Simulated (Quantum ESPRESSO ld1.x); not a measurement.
U V, configuration [Xe] 4f14 5d10 5f2 6s1 6p6 7p1 (not the ground configuration).

Method: scalar-relativistic Kohn-Sham, LDA (Slater exchange, Perdew-Zunger correlation), spin-polarised, spherical densities, point nucleus; open shells are filled with parallel spins first; computed with ld1.x of Quantum ESPRESSO 7.5.

Energy parts (eV):
| part | energy |
|---|---|
| total | -760837.8 |
| kinetic | 895770.2 |
| electron-nucleus | -1923353.5 |
| Hartree | 279164.4 |
| exchange-correlation | -12418.9 |

Orbitals (lengths in bohr, moments of r in powers of bohr; r(max) is where P^2 peaks):
orbital,occ.,eigenvalue (eV),r(max),<r^2>
1s up,1,-116071.617,0.0081,0.0002615
1s down,1,-116071.516,0.0081,0.0002615
2s up,1,-21741.885,0.048,0.003909
2s down,1,-21741.820,0.048,0.003909
2p up,3,-18065.499,0.041,0.003498
2p down,3,-18065.435,0.041,0.003498
3s up,1,-5524.455,0.136,0.02505
3s down,1,-5524.197,0.136,0.02505
3p up,3,-4504.611,0.140,0.02688
3p down,3,-4504.347,0.140,0.02688
3d up,5,-3621.683,0.114,0.02237
3d down,5,-3621.463,0.114,0.02237
4s up,1,-1441.966,0.305,0.1157
4s down,1,-1441.731,0.305,0.1157
4p up,3,-1108.929,0.326,0.1352
4p down,3,-1108.699,0.326,0.1352
4d up,5,-774.673,0.328,0.1476
4d down,5,-774.423,0.328,0.1476
4f up,7,-420.169,0.284,0.1472
4f down,7,-419.855,0.284,0.1471
5s up,1,-357.305,0.633,0.4959
5s down,1,-356.413,0.633,0.4948
5p up,3,-253.986,0.702,0.6313
5p down,3,-252.847,0.702,0.6291
5d up,5,-145.495,0.798,0.8751
5d down,5,-144.020,0.791,0.8705
6s up,1,-91.545,1.33,2.245
6s down,0,-89.603,1.33,2.262
6p up,3,-64.377,1.55,3.177
6p down,3,-62.753,1.56,3.216
5f up,2,-47.290,1.03,1.926
5f down,0,-45.494,1.02,1.945
6d up,0,-37.269,2.02,5.670
6d down,0,-36.099,2.03,5.708
7s up,0,-33.978,2.80,9.623
7s down,0,-32.826,2.80,9.624
7p up,1,-26.386,3.37,13.54
7p down,0,-25.175,3.37,13.79

The highest occupied level is 7p up at -26.386 eV. The configuration is held as typed, so some empty levels lie below it. Summed over all electrons, <r^2> = 57.36 bohr^2, which gives a Langevin (diamagnetic) susceptibility term of -45.4 x 10^-6 cm^3/mol.

Run time: the run behind this needed 1.2 s (wall time) on one thread (processor not recorded).
